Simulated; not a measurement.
Total energies of PPPAs tetrahedron (AsP3) from the program at PBE-D4/def2-TZVP, gas phase (1 Eh = 27.2114 eV = 2625.5 kJ/mol). The reference geometry is relaxed at r2SCAN-D4/def2-SVP.

```json
{"state": "charge 0 singlet", "geometry": "reference", "energy (Eh)": "-3259.26077"}
{"state": "charge 1 doublet", "geometry": "reference", "energy (Eh)": "-3258.92089"}
{"state": "free P atom (quartet)", "geometry": "–", "energy (Eh)": "-341.10299"}
{"state": "free As atom (quartet)", "geometry": "–", "energy (Eh)": "-2235.47024"}
```

Question: Work out the vertical ionisation energy to the doublet.

Answer: E(charge 1 doublet) − E(charge 0 singlet) = -3258.92089 − (-3259.26077) = 0.33988 Eh = 9.25 eV. For comparison, −ε of the highest occupied level is 6.41 eV at this level, 2.84 eV less.

Question: What is the binding energy per atom against free atoms?

Answer: Atoms: 3 × (-341.10299) + 1 × (-2235.47024) = -3258.77921 Eh. Binding: -3258.77921 − (-3259.26077) = 0.48156 Eh = 13.10 eV, or 3.28 eV for each of 4 atoms (no zero-point energy, no counterpoise term).

At PBE-D4/def2-TZVP the gap within one spin of the charge 1 doublet nearly closes, so an electron or hole may be smeared out by delocalisation error.

Of two timed runs behind this (PBE-D4/def2-TZVP single point; inputs of 4 atoms), the shorter needed 1.4 s of wall time and the longer 6.5 s, on 4 threads of Arm Neoverse V1. Launch command: `dft run in.yaml --threads 4 --pin off --events-out ev --progress --plain --max-ram 3916MiB`. The hosts were shared, and the program was a development build.
